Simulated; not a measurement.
Calculated with an electronic-structure code (gas phase, PBE0-D4/def2-TZVP geometries, no zero-point term in ΔE). CCSD(T)/CBS is the MP2 limit (def2-TZVPP, def2-QZVPP) plus CCSD(T) − MP2 in def2-TZVPP, frozen cores. This one scheme is used for every species. Functionals use def2-TZVPP. Each species was taken in one conformer, which may not be the lowest.

Consider the formal hydrolysis of a C–Si bond: `C[SiH2]C(F)(F)F` + H₂O → `OC(F)(F)F` + `C[SiH3]`.

CCSD(T)/CBS gives +1.1 kcal/mol.

Question: Another level gave -1.8 kcal/mol. Which?
A. r2SCAN0/def2-TZVPP
B. revPBE/def2-TZVPP
C. r2SCAN-D4/def2-TZVPP
D. HF/def2-TZVPP

Answer: C. r2SCAN-D4 -1.8, r2SCAN0 -3.5, revPBE 0.1, HF/def2-TZVPP -7.5 kcal/mol.

Question: What do rigid-rotor, harmonic-oscillator terms from PBE0-D4/def2-TZVP frequencies (298.15 K, 1 bar) make of the CCSD(T)/CBS value? (An estimate is asked.)

Answer: the program gave: ΔZPE = +0.4 kcal/mol, ΔH = +0.3 kcal/mol, ΔS = -4 J/(mol·K), ΔG = +0.6 kcal/mol.

Largest T1 diagnostic among the species: 0.012.

At CCSD(T), def2-SVP lies −11.7 kcal/mol from the extrapolated value and def2-TZVPP −2.7 kcal/mol. From BLYP to BHLYP (50 % exact exchange), in def2-TZVPP and without D4, ΔE moves by −4.2 kcal/mol. In def2-TZVPP, CCSD(T) changes the Hartree–Fock value by +5.9 kcal/mol (the triples alone add +0.6 kcal/mol) and MP2 changes it by +6.8 kcal/mol.

CCSD(T)/CBS has its own doubt, a few kJ/mol and more with outer-core shells, so smaller differences from it don't rank the levels.

Wall-clock times of runs on species here (3 to 11 atoms): PBE0-D4/def2-TZVPP single point (4 runs), 0.2 to 3.3 s each; PBE0-D4/def2-TZVP vibrational analysis (4 runs), 0.8 s to 3.1 min each. They ran on 2 to 4 threads of Arm Neoverse V1 or Arm Neoverse V2 (where recorded). Some hosts were shared with other jobs. The program was a development build.
